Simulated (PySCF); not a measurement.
# Radial density of Ra²⁺ (radium, charge +2)

B3LYP, [Rn], closed-shell 1S. All numbers are calculated (PySCF 2.14, scalar relativity by spin-free X2C-1e, in aug-cc-pwCVTZ-X2C (12s11p9d5f, 125 functions)).

```json
{"r (bohr)": "0.0181", "4πr²ρ (e/bohr)": "109.6"}
{"r (bohr)": "0.0305", "4πr²ρ (e/bohr)": "143.4"}
{"r (bohr)": "0.0513", "4πr²ρ (e/bohr)": "165.7"}
{"r (bohr)": "0.0863", "4πr²ρ (e/bohr)": "135.1"}
{"r (bohr)": "0.145", "4πr²ρ (e/bohr)": "153.0"}
{"r (bohr)": "0.244", "4πr²ρ (e/bohr)": "98.39"}
{"r (bohr)": "0.410", "4πr²ρ (e/bohr)": "86.21"}
{"r (bohr)": "0.690", "4πr²ρ (e/bohr)": "34.33"}
{"r (bohr)": "1.16", "4πr²ρ (e/bohr)": "14.78"}
{"r (bohr)": "1.95", "4πr²ρ (e/bohr)": "5.746"}
{"r (bohr)": "3.29", "4πr²ρ (e/bohr)": "0.7124"}
{"r (bohr)": "5.53", "4πr²ρ (e/bohr)": "0.004810"}
```

Densities and radii are taken from the X2C orbitals without a picture-change correction, which distorts them close to the nucleus.

Spin-orbit coupling, which splits the p, d and f shells strongly at this Z, is absent.
